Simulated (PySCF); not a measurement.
Isomers of C6H13N, mass 99.105 u with the commonest isotopes. The calculation used PBE0-D3(BJ)/def2-SVP geometry optimisation, gas phase (PySCF). One conformer each, none proved a minimum here; rigid rotors.

Question: Order these by out-of-plane moment Σ m c² = (Ia + Ib − Ic)/2, largest first.
A. `[CH3:1][CH2:2][N:3]1[CH2:4][CH2:5][CH2:6][CH2:7]1` with C1–C2–N3–C4 -172°, C2–N3–C4–C5 -172°, N3–C4–C5–C6 29°, C4–C5–C6–C7 -4°, C5–C6–C7–N3 -22°
B. `[CH3:1][C:2]([CH3:3])=[N:4][CH:5]([CH3:6])[CH3:7]` with C2–N4–C5–C6 -109° (2-isopropyliminopropane)
C. `[NH2:1][CH:2]1[CH2:3][CH2:4][CH2:5][CH2:6][CH2:7]1` with H–N1–C2–C3 64° and 180°, N1–C2–C3–C4 179°, C2–C3–C4–C5 55°, C3–C4–C5–C6 -55°, C4–C5–C6–C7 55° (cyclohexylamine)

Answer: B (52.11 u·Å²), C (16.08 u·Å²), A (15.15 u·Å²).

Question: Order these by rotational constant B, smallest first.
A. `[NH2:1][CH:2]1[CH2:3][CH2:4][CH2:5][CH2:6][CH2:7]1` with H–N1–C2–C3 64° and 180°, N1–C2–C3–C4 179°, C2–C3–C4–C5 55°, C3–C4–C5–C6 -55°, C4–C5–C6–C7 55°
B. `[CH3:1][C:2]([CH3:3])=[N:4][CH:5]([CH3:6])[CH3:7]` with C2–N4–C5–C6 -109° (2-isopropyliminopropane)
C. `[CH3:1][CH2:2][N:3]1[CH2:4][CH2:5][CH2:6][CH2:7]1` with C1–C2–N3–C4 -172°, C2–N3–C4–C5 -172°, N3–C4–C5–C6 29°, C4–C5–C6–C7 -4°, C5–C6–C7–N3 -22°

Answer: B (1507 MHz), C (1784 MHz), A (2218 MHz).

Question: Order these by dipole moment, smallest first.
A. `[CH3:1][CH2:2][N:3]1[CH2:4][CH2:5][CH2:6][CH2:7]1` with C1–C2–N3–C4 -172°, C2–N3–C4–C5 -172°, N3–C4–C5–C6 29°, C4–C5–C6–C7 -4°, C5–C6–C7–N3 -22° (1-ethylpyrrolidine)
B. `[CH3:1][C:2]([CH3:3])=[N:4][CH:5]([CH3:6])[CH3:7]` with C2–N4–C5–C6 -109° (2-isopropyliminopropane)
C. `[NH2:1][CH:2]1[CH2:3][CH2:4][CH2:5][CH2:6][CH2:7]1` with H–N1–C2–C3 64° and 180°, N1–C2–C3–C4 179°, C2–C3–C4–C5 55°, C3–C4–C5–C6 -55°, C4–C5–C6–C7 55° (cyclohexylamine)

Answer: A (0.36 D), C (1.23 D), B (1.81 D).

```
      SMILES  point group  Ia (u·Å²)  Ib (u·Å²)  Ic (u·Å²)      κ  μa (D)  μb (D)  μc (D)
   NC1CCCCC1            –     118.08     227.87     313.80  -0.54    0.43    1.04    0.48
   CCN1CCCC1           C1      88.98     283.32     342.01  -0.85    0.11    0.01    0.35
CC(C)=NC(C)C           C1     118.90     335.41     350.09  -0.96    0.81    1.39    0.83
```

Timing: 3 timed runs behind this (PBE0-D3(BJ)/def2-SVP geometry optimisation; inputs of 20 atoms) took 42 to 88 s of wall time each, on one thread of Arm Neoverse V1 or Arm Neoverse V2 (where recorded). Some hosts were shared with other jobs.
